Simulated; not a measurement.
Neutral mendelevium, 101 electrons, occupied as [Rn] 5f13 7s2.

Method: scalar-relativistic Kohn-Sham, PBE, spin-unpolarised, spherical densities, finite nucleus; Fermi nuclear charge, rms radius 5.89 fm (estimated from 0.836 A^(1/3) + 0.57 fm); hard spherical wall at 15 bohr; computed with a radial shooting solver on a logarithmic mesh with Libxc functionals.

Energy parts (hartree):
total: -35608.4112
kinetic: 43749.9520
electron-nucleus: -91882.1248
Hartree: 13084.6666
exchange-correlation: -560.9050

Orbitals (lengths in bohr, moments of r in powers of bohr; <r^-3> diverges for s and p1/2; r(max) is where P^2 peaks; r(90%) holds 90 % of the orbital's charge):
orbital  occ.  eigenvalue (hartree)    r(max)   <r^-3>      <r^2>  r(90%)
1s          2             -5373.104  0.006776        -  0.0001988  0.0221
2s          2             -1042.557   0.04154        -   0.002931  0.0777
2p          6             -834.0994   0.03660    71460   0.002774  0.0779
3s          2             -270.7711    0.1184        -    0.01883   0.189
3p          6             -214.1037    0.1237    17990    0.02105   0.202
3d         10             -171.8460    0.1016     1817    0.01770   0.190
4s          2             -72.50305    0.2626        -    0.08519   0.393
4p          6             -54.06562    0.2854     4968     0.1023   0.433
4d         10             -37.96080    0.2879    465.5     0.1105   0.457
4f         14             -21.77867    0.2458    107.7     0.1040   0.459
5s          2             -16.66984    0.5332        -     0.3457   0.783
5p          6             -10.74034    0.5982     1293     0.4483   0.897
5d         10              -5.20245    0.6659    101.9     0.6041    1.06
5f         13              -0.19942    0.8039    12.20      1.494    1.76
6s          2              -2.26736     1.118        -      1.691    1.75
6p          6              -0.92940     1.374    184.0      2.855    2.32
6d          0              -0.01360     2.467    2.332      23.10    7.43
6f          0               0.07838     9.769  0.01201      94.64    12.2
7s          2              -0.14971     3.159        -      16.63    5.70
7p          0              -0.02902     5.018    7.224      41.84    9.12

The highest occupied level is 7s at -4.074 eV. Summed over all electrons, <r^2> = 86.33 bohr^2, which gives a Langevin (diamagnetic) susceptibility term of -68.4 x 10^-6 cm^3/mol. The density falls to 0.001 e/bohr^3 at r = 4.98 bohr.

Cost: the run behind this took 0.22 s on one thread (processor not recorded).
